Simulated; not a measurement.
Input (B3LYP-D3(BJ)/def2-TZVP):

Input:
```yaml
crystal:
  periodic: [false, false, false]
  atoms:
    - {symbol: C, position_ang: [2.43421854, -0.00857318, -0.47935727]}
    - {symbol: C, position_ang: [0.93975615, 0.28651778, -0.57990372]}
    - {symbol: C, position_ang: [0.12167344, -0.40413878, 0.51269856]}
    - {symbol: C, position_ang: [-1.35717367, -0.07325729, 0.37835574]}
    - {symbol: C, position_ang: [-1.81051667, 1.00714730, 1.10198872]}
    - {symbol: C, position_ang: [-2.08465004, -0.87348738, -0.47430425]}
    - {symbol: H, position_ang: [2.82576596, 0.33255737, 0.47892723]}
    - {symbol: H, position_ang: [2.99162245, 0.49085091, -1.27399641]}
    - {symbol: H, position_ang: [2.61648959, -1.08043488, -0.55582031]}
    - {symbol: H, position_ang: [0.56613332, -0.04115880, -1.55300653]}
    - {symbol: H, position_ang: [0.77416246, 1.36447367, -0.51031076]}
    - {symbol: H, position_ang: [0.27804922, -1.48707763, 0.43691823]}
    - {symbol: H, position_ang: [0.49600957, -0.08041248, 1.49100911]}
    - {symbol: H, position_ang: [-2.83748283, 1.34241228, 1.04498484]}
    - {symbol: H, position_ang: [-1.15415136, 1.58450337, 1.74207063]}
    - {symbol: H, position_ang: [-1.63612588, -1.71057216, -0.99617289]}
    - {symbol: H, position_ang: [-3.13603857, -0.70192395, -0.66231573]}
basis:
  gaussian:
    orbitals: def2-TZVP
hamiltonian:
  xc: b3lyp
  dispersion: d3bj
total_charge: -1
relax: {f_tol: 0.002, max_steps: 150}
```

Output:

```
Functional definition: B3LYP
integrals: 0.19 GiB planned
1564 factors; their error is unknown
0.34 GiB of the device are held for the grids
1.48 GiB of device memory are held for the factors and their scratch space
mean field: 1.48 GiB planned
mean field evaluation 1: about -6390.1326 eV, gradient 7.2e1 eV
mean field evaluation 2: about -6353.9248 eV, gradient 1.1e2 eV
mean field evaluation 4: about -6402.8238 eV, gradient 8.8e0 eV
mean field evaluation 8: about -6403.0781 eV, gradient 2.8e-1 eV
mean field evaluation 16: about -6403.0432 eV, gradient 3.5e-3 eV
mean field -6403.04318219 eV, -235.3074968070 hartree, gradient 1.6e-5 eV, S^2 0.000000; 0 other end points of the search recorded, 0 dependent functions left out
the calculation of the forces begins
reference -6403.04351457 eV, -235.3075090217 hartree; 24, 24 occupied and 228, 228 virtual orbitals, 1564 factors
relax step   1: F+E_penalty+E_count = -6403.66004082 eV  Δ(F+E_penalty+E_count) = +0.000e0 eV  max|allowed force component| = 5.950e-1 eV/Å  Δτ_max = 0.0000 Å  (34 SCF iters, accepted)
these checks for a lower state are left out or cut short: starts, cluster_reference, orbital_swaps, neighbouring_geometries, increment
integrals: 0.19 GiB planned
1564 factors; their error is unknown
0.34 GiB of the device are held for the grids
1.48 GiB of device memory are held for the factors and their scratch space
mean field: 1.48 GiB planned
mean field -6403.06912188 eV, -235.3084500728 hartree, gradient 1.5e-5 eV, S^2 0.000000; 0 other end points of the search recorded, 0 dependent functions left out
the calculation of the forces begins
reference -6403.06945673 eV, -235.3084623784 hartree; 24, 24 occupied and 228, 228 virtual orbitals, 1564 factors
relax step   2: F+E_penalty+E_count = -6403.68149267 eV  Δ(F+E_penalty+E_count) = -2.145e-2 eV  max|allowed force component| = 2.087e-1 eV/Å  Δτ_max = 0.0500 Å  (31 SCF iters, accepted)
these checks for a lower state are left out or cut short: starts, cluster_reference, orbital_swaps, neighbouring_geometries, increment
integrals: 0.19 GiB planned
1564 factors; their error is unknown
0.34 GiB of the device are held for the grids
1.48 GiB of device memory are held for the factors and their scratch space
mean field: 1.48 GiB planned
mean field evaluation 32: about -6403.1118 eV, gradient 1.4e-2 eV
mean field -6403.07625770 eV, -235.3087123094 hartree, gradient 1.6e-5 eV, S^2 0.000000; 0 other end points of the search recorded, 0 dependent functions left out
the calculation of the forces begins
reference -6403.07659197 eV, -235.3087245935 hartree; 24, 24 occupied and 228, 228 virtual orbitals, 1564 factors
relax step   3: F+E_penalty+E_count = -6403.68840407 eV  Δ(F+E_penalty+E_count) = -6.911e-3 eV  max|allowed force component| = 9.237e-2 eV/Å  Δτ_max = 0.0373 Å  (31 SCF iters, accepted)
these checks for a lower state are left out or cut short: starts, cluster_reference, orbital_swaps, neighbouring_geometries, increment
integrals: 0.19 GiB planned
1564 factors; their error is unknown
0.34 GiB of the device are held for the grids
1.48 GiB of device memory are held for the factors and their scratch space
mean field: 1.48 GiB planned
mean field -6403.07660687 eV, -235.3087251413 hartree, gradient 1.6e-5 eV, S^2 0.000000; 0 other end points of the search recorded, 0 dependent functions left out
the calculation of the forces begins
reference -6403.07694106 eV, -235.3087374225 hartree; 24, 24 occupied and 228, 228 virtual orbitals, 1564 factors
relax step   4: F+E_penalty+E_count = -6403.68897949 eV  Δ(F+E_penalty+E_count) = -5.754e-4 eV  max|allowed force component| = 3.298e-2 eV/Å  Δτ_max = 0.0071 Å  (33 SCF iters, accepted)
these checks for a lower state are left out or cut short: starts, cluster_reference, orbital_swaps, neighbouring_geometries, increment
integrals: 0.19 GiB planned
1564 factors; their error is unknown
[...]
mean field -6403.07655126 eV, -235.3087230976 hartree, gradient 1.6e-5 eV, S^2 0.000000; 0 other end points of the search recorded, 0 dependent functions left out
the calculation of the forces begins
reference -6403.07688568 eV, -235.3087353873 hartree; 24, 24 occupied and 228, 228 virtual orbitals, 1564 factors
relax step   7: F+E_penalty+E_count = -6403.68926735 eV  Δ(F+E_penalty+E_count) = -3.030e-5 eV  max|allowed force component| = 4.547e-3 eV/Å  Δτ_max = 0.0043 Å  (33 SCF iters, accepted)
these checks for a lower state are left out or cut short: starts, cluster_reference, orbital_swaps, neighbouring_geometries, increment
integrals: 0.19 GiB planned
1564 factors; their error is unknown
0.34 GiB of the device are held for the grids
1.48 GiB of device memory are held for the factors and their scratch space
mean field: 1.48 GiB planned
mean field -6403.07658984 eV, -235.3087245156 hartree, gradient 1.6e-5 eV, S^2 0.000000; 0 other end points of the search recorded, 0 dependent functions left out
the calculation of the forces begins
reference -6403.07692429 eV, -235.3087368061 hartree; 24, 24 occupied and 228, 228 virtual orbitals, 1564 factors
relax step   8: F+E_penalty+E_count = -6403.68928063 eV  Δ(F+E_penalty+E_count) = -1.328e-5 eV  max|allowed force component| = 3.987e-3 eV/Å  Δτ_max = 0.0039 Å  (33 SCF iters, accepted)
these checks for a lower state are left out or cut short: starts, cluster_reference, orbital_swaps, neighbouring_geometries, increment
integrals: 0.19 GiB planned
1564 factors; their error is unknown
0.34 GiB of the device are held for the grids
1.48 GiB of device memory are held for the factors and their scratch space
mean field: 1.48 GiB planned
mean field -6403.07661552 eV, -235.3087254591 hartree, gradient 1.5e-5 eV, S^2 0.000000; 0 other end points of the search recorded, 0 dependent functions left out
the calculation of the forces begins
reference -6403.07695006 eV, -235.3087377533 hartree; 24, 24 occupied and 228, 228 virtual orbitals, 1564 factors
relax step   9: F+E_penalty+E_count = -6403.68929283 eV  Δ(F+E_penalty+E_count) = -1.220e-5 eV  max|allowed force component| = 3.669e-3 eV/Å  Δτ_max = 0.0060 Å  (33 SCF iters, accepted)
these checks for a lower state are left out or cut short: starts, cluster_reference, orbital_swaps, neighbouring_geometries, increment
integrals: 0.19 GiB planned
1564 factors; their error is unknown
0.34 GiB of the device are held for the grids
1.48 GiB of device memory are held for the factors and their scratch space
mean field: 1.48 GiB planned
mean field -6403.07662976 eV, -235.3087259825 hartree, gradient 1.4e-5 eV, S^2 0.000000; 0 other end points of the search recorded, 0 dependent functions left out
the calculation of the forces begins
reference -6403.07696450 eV, -235.3087382840 hartree; 24, 24 occupied and 228, 228 virtual orbitals, 1564 factors
relax step  10: F+E_penalty+E_count = -6403.68929663 eV  Δ(F+E_penalty+E_count) = -3.803e-6 eV  max|allowed force component| = 1.041e-2 eV/Å  Δτ_max = 0.0100 Å  (32 SCF iters, accepted)
these checks for a lower state are left out or cut short: starts, cluster_reference, orbital_swaps, neighbouring_geometries, increment
integrals: 0.19 GiB planned
1564 factors; their error is unknown
0.34 GiB of the device are held for the grids
1.48 GiB of device memory are held for the factors and their scratch space
mean field: 1.48 GiB planned
mean field -6403.07664806 eV, -235.3087266549 hartree, gradient 1.4e-5 eV, S^2 0.000000; 0 other end points of the search recorded, 0 dependent functions left out
the calculation of the forces begins
reference -6403.07698284 eV, -235.3087389579 hartree; 24, 24 occupied and 228, 228 virtual orbitals, 1564 factors
relax step  11: F+E_penalty+E_count = -6403.68930672 eV  Δ(F+E_penalty+E_count) = -1.009e-5 eV  max|allowed force component| = 3.452e-3 eV/Å  Δτ_max = 0.0036 Å  (33 SCF iters, accepted)
these checks for a lower state are left out or cut short: starts, cluster_reference, orbital_swaps, neighbouring_geometries, increment
integrals: 0.19 GiB planned
1564 factors; their error is unknown
0.34 GiB of the device are held for the grids
1.48 GiB of device memory are held for the factors and their scratch space
mean field: 1.48 GiB planned
mean field evaluation 96: about -6403.0760 eV, gradient 6.3e-1 eV
mean field -6403.07663439 eV, -235.3087261524 hartree, gradient 1.4e-5 eV, S^2 0.000000; 0 other end points of the search recorded, 0 dependent functions left out
the calculation of the forces begins
reference -6403.07696919 eV, -235.3087384561 hartree; 24, 24 occupied and 228, 228 virtual orbitals, 1564 factors
relax step  12: F+E_penalty+E_count = -6403.68930980 eV  Δ(F+E_penalty+E_count) = -3.082e-6 eV  max|allowed force component| = 1.837e-3 eV/Å  Δτ_max = 0.0011 Å  (33 SCF iters, accepted)
these checks for a lower state are left out or cut short: starts, cluster_reference, orbital_swaps, neighbouring_geometries, increment
integrals: 0.19 GiB planned
1564 factors; their error is unknown
0.34 GiB of the device are held for the grids
1.48 GiB of device memory are held for the factors and their scratch space
mean field: 1.48 GiB planned
mean field -6403.07661628 eV, -235.3087254872 hartree, gradient 1.4e-5 eV, S^2 0.000000; 0 other end points of the search recorded, 0 dependent functions left out
the calculation of the forces begins
reference -6403.07695113 eV, -235.3087377925 hartree; 24, 24 occupied and 228, 228 virtual orbitals, 1564 factors
relax step  13: F+E_penalty+E_count = -6403.68931203 eV  Δ(F+E_penalty+E_count) = -2.224e-6 eV  max|allowed force component| = 1.161e-3 eV/Å  Δτ_max = 0.0032 Å  (33 SCF iters, accepted)
these checks for a lower state are left out or cut short: starts, cluster_reference, orbital_swaps, neighbouring_geometries, increment
integrals: 0.19 GiB planned
1564 factors; their error is unknown
0.34 GiB of the device are held for the grids
1.48 GiB of device memory are held for the factors and their scratch space
mean field: 1.48 GiB planned
mean field -6403.07662232 eV, -235.3087257091 hartree, gradient 1.4e-5 eV, S^2 0.000000; 0 other end points of the search recorded, 0 dependent functions left out
the calculation of the forces begins
reference -6403.07695721 eV, -235.3087380162 hartree; 24, 24 occupied and 228, 228 virtual orbitals, 1564 factors
relax step  14: F+E_penalty+E_count = -6403.68931287 eV  Δ(F+E_penalty+E_count) = -8.385e-7 eV  max|allowed force component| = 1.233e-3 eV/Å  Δτ_max = 0.0032 Å  (33 SCF iters, accepted)
these checks for a lower state are left out or cut short: starts, cluster_reference, orbital_swaps, neighbouring_geometries, increment
integrals: 0.19 GiB planned
1564 factors; their error is unknown
0.34 GiB of the device are held for the grids
1.48 GiB of device memory are held for the factors and their scratch space
mean field: 1.48 GiB planned
mean field -6403.07662303 eV, -235.3087257350 hartree, gradient 1.4e-5 eV, S^2 0.000000; 0 other end points of the search recorded, 0 dependent functions left out
the calculation of the forces begins
reference -6403.07695793 eV, -235.3087380426 hartree; 24, 24 occupied and 228, 228 virtual orbitals, 1564 factors
relax step  15: F+E_penalty+E_count = -6403.68931350 eV  Δ(F+E_penalty+E_count) = -6.323e-7 eV  max|allowed force component| = 8.058e-4 eV/Å  Δτ_max = 0.0020 Å  (33 SCF iters, accepted)
integrals: 0.19 GiB planned
1564 factors; their error is unknown
0.34 GiB of the device are held for the grids
1.48 GiB of device memory are held for the factors and their scratch space
mean field: 1.48 GiB planned
mean field evaluation 128: about -6403.0766 eV, gradient 1.4e-5 eV
mean field -6403.07662303 eV, -235.3087257350 hartree, gradient 1.4e-5 eV, S^2 0.000000; 1 other end points of the search recorded, 0 dependent functions left out
the calculation of the forces begins
reference -6403.07695793 eV, -235.3087380426 hartree; 24, 24 occupied and 228, 228 virtual orbitals, 1564 factors
Total energy: -6403.68964841 eV, -235.3312540022 hartree
Atom 0 at     2.442175    -0.005052    -0.474947 Å, force     0.000203     0.000085    -0.000210 eV/Å
Atom 1 at     0.950106     0.307242    -0.581361 Å, force    -0.000341    -0.000445     0.000295 eV/Å
Atom 2 at     0.105011    -0.397005     0.486218 Å, force    -0.000352     0.000212     0.000185 eV/Å
Atom 3 at    -1.383622    -0.080905     0.380541 Å, force     0.000379     0.000100    -0.000351 eV/Å
Atom 4 at    -1.807853     1.033282     1.097980 Å, force     0.000063     0.000593     0.000806 eV/Å
Atom 5 at    -2.112165    -0.918988    -0.457873 Å, force    -0.000188    -0.000272    -0.000559 eV/Å
Atom 6 at     2.839088     0.299929     0.498856 Å, force    -0.000019    -0.000022     0.000337 eV/Å
Atom 7 at     3.026090     0.507505    -1.246595 Å, force     0.000101     0.000101    -0.000021 eV/Å
Atom 8 at     2.627232    -1.079319    -0.577651 Å, force    -0.000038    -0.000270    -0.000035 eV/Å
Atom 9 at     0.576021     0.014209    -1.565879 Å, force    -0.000071     0.000017    -0.000122 eV/Å
Atom 10 at     0.786540     1.384704    -0.494558 Å, force     0.000016     0.000357    -0.000137 eV/Å
Atom 11 at     0.259653    -1.479188     0.396715 Å, force     0.000178    -0.000186    -0.000064 eV/Å
Atom 12 at     0.475233    -0.102342     1.475654 Å, force     0.000114     0.000050    -0.000107 eV/Å
Atom 13 at    -2.830811     1.391729     1.045877 Å, force    -0.000110    -0.000484    -0.000234 eV/Å
Atom 14 at    -1.119645     1.585098     1.728111 Å, force     0.000000    -0.000106    -0.000289 eV/Å
Atom 15 at    -1.640729    -1.763408    -0.947753 Å, force     0.000016     0.000163     0.000232 eV/Å
Atom 16 at    -3.164580    -0.750066    -0.661570 Å, force     0.000049     0.000107     0.000273 eV/Å
Dipole moment:     1.354452    -0.024933    -0.237861 e Å
```
